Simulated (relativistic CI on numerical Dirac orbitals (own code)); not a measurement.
## Rf XXXIX: q coefficients and field-shift factors

Calculated at this level of theory: Dirac-Coulomb-Breit CI, KLI orbitals optimised for each configuration, derivatives by finite differences, unscaled Slater integrals, QED left out (own radial code, finite nucleus).

CI space (outside the closed core [Kr] 4d10 4f14): 5s2 5p4, 5s 5p5, 5s2 5p3 5d, 5p6, 5s2 5p2 5d2, 5s2 5p3 5f, 5s 5p4 5d, 5s 5p4 5f. Levels of other configurations are missing.

With x = (α/α₀)² − 1 an excitation energy changes as ω = ω₀ + qx; K = 2q/ω₀ is the relative enhancement. Terms are leading LS components, so labels can repeat. The field-shift factor is F = δν/δ⟨r²⟩ for the transition from the lowest level.

Lowest level 5s2 5p4 3P_2.

```csv
Level,ω₀ (cm⁻¹),q (cm⁻¹),K,F (GHz/fm²)
5s2 5p4 1S_0,58426,2288,0.0783,4.46
5s2 5p3 5d 3D°_2,1153419,61130,0.106,137
5s2 5p3 5d 3P°_0,1172080,60160,0.103,149
5s2 5p3 5d 3D°_1,1178739,70690,0.12,86.1
5s2 5p3 5d 3F°_3,1179098,64260,0.109,146
5s2 5p4 3P_1,1262599,2.025e+06,3.21,-2290
5s2 5p4 1D_2,1289748,2.019e+06,3.13,-2280
5s2 5p3 5d 3F°_4,1381647,287000,0.416,187
5s2 5p3 5d 3D°_2,1414121,314700,0.445,27.2
5s2 5p3 5d 3D°_3,1486816,299700,0.403,168
5s2 5p3 5d 3D°_1,1510004,302500,0.401,143
5s 5p5 3P°_2,2069225,2.21e+06,2.14,-12600
5s 5p5 1P°_1,2153980,2.204e+06,2.05,-12100
5s2 5p2 5d2 3F_2,2312583,141600,0.122,199
5s2 5p2 5d2 3P_0,2370338,147400,0.124,187
5s2 5p3 5d 3F°_2,2390534,2.09e+06,1.75,-2150
5s2 5p3 5d 3D°_1,2391816,2.094e+06,1.75,-2310
5s2 5p3 5d 5D°_0,2397696,2.099e+06,1.75,-2190
5s2 5p3 5d 3G°_3,2415583,2.091e+06,1.73,-2140
5s2 5p3 5d 3G°_4,2440990,2.084e+06,1.71,-2140
5s2 5p3 5d 3F°_2,2479008,2.089e+06,1.69,-2170
5s2 5p3 5d 3D°_3,2530538,2.055e+06,1.62,-2080
5s2 5p3 5d 3P°_2,2537981,2.06e+06,1.62,-2420
```

At this charge energies of transitions that change n are usually good to better than 1 %, and those within a shell (Δn = 0) to a few per cent.
